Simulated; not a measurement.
The numbers below are computed, except where a source is named.
Lr I, configuration [Rn] 5f14 7s2 7p1. Level of theory: Dirac Kohn-Sham, PBE, spin-unpolarised, spherical densities, finite nucleus; open shells fill j = l - 1/2 first; Fermi nuclear charge, rms radius 5.95 fm (estimated from 0.836 A^(1/3) + 0.57 fm) (a radial shooting solver on a logarithmic mesh with Libxc functionals).

Normalised radial functions P(r) = r R(r) (large component), r in bohr:

r,6s1/2,6p1/2,5f7/2
0.0031,0.1546,0.0586,0.0000
0.003668,0.1571,0.0681,0.0000
0.004339,0.1560,0.0792,0.0000
0.005132,0.1501,0.0920,0.0000
0.006071,0.1383,0.1065,0.0000
0.007124,0.1204,0.1219,0.0001
0.008428,0.0936,0.1394,0.0001
0.00997,0.0580,0.1577,0.0002
0.01179,0.0136,0.1757,0.0005
0.01395,-0.0381,0.1916,0.0008
0.0165,-0.0943,0.2027,0.0015
0.01952,-0.1496,0.2057,0.0027
0.02309,-0.1963,0.1963,0.0048
0.02732,-0.2246,0.1701,0.0085
0.03232,-0.2238,0.1234,0.0146
0.03823,-0.1846,0.0547,0.0247
0.04522,-0.1031,-0.0329,0.0408
0.05349,0.0146,-0.1299,0.0658
0.06328,0.1486,-0.2184,0.1029
0.07485,0.2643,-0.2741,0.1553
0.08855,0.3186,-0.2705,0.2251
0.1047,0.2741,-0.1897,0.3114
0.1239,0.1198,-0.0350,0.4076
0.1466,-0.1097,0.1587,0.4995
0.1734,-0.3313,0.3258,0.5648
0.2051,-0.4378,0.3885,0.5755
0.2426,-0.3484,0.2928,0.5045
0.287,-0.0652,0.0462,0.3355
0.3395,0.3032,-0.2666,0.0735
0.4016,0.5771,-0.5076,-0.2505
0.4751,0.5954,-0.5478,-0.5828
0.562,0.3084,-0.3360,-0.8608
0.6648,-0.1850,0.0680,-1.0335
0.7865,-0.6909,0.5212,-1.0813
0.9303,-1.0293,0.8737,-1.0188
1.101,-1.1186,1.0360,-0.8816
1.302,-0.9884,1.0010,-0.7096
1.528,-0.7490,0.8356,-0.5432
1.807,-0.4786,0.6014,-0.3864
2.138,-0.2602,0.3768,-0.2586
2.529,-0.1192,0.2047,-0.1628
2.992,-0.0453,0.0955,-0.0962
3.539,-0.0140,0.0376,-0.0529
4.186,-0.0034,0.0122,-0.0266
4.952,-0.0006,0.0031,-0.0120
5.858,-0.0001,0.0006,-0.0048
6.929,0.0000,0.0001,-0.0016
8.197,0.0000,0.0000,-0.0005
9.697,0.0000,0.0000,-0.0001
11.47,0.0000,0.0000,0.0000
13.57,0.0000,0.0000,0.0000
16.05,0.0000,0.0000,0.0000
18.99,0.0000,0.0000,0.0000

6s1/2: eigenvalue -71.995 eV, 5 radial nodes at r = 0.0124, 0.0525, 0.136, 0.296, 0.627 bohr, <r> = 1.18 bohr, 90 % of the charge inside 1.67 bohr. 6p1/2: eigenvalue -46.117 eV, 4 radial nodes at r = 0.0426, 0.128, 0.294, 0.648 bohr, <r> = 1.30 bohr, 90 % of the charge inside 1.88 bohr. 5f7/2: eigenvalue -12.185 eV, 1 radial node at r = 0.353 bohr, <r> = 1.01 bohr, 90 % of the charge inside 1.61 bohr.

Time and hardware: the calculation behind this took 0.19 s (wall time) on one thread (processor not recorded).
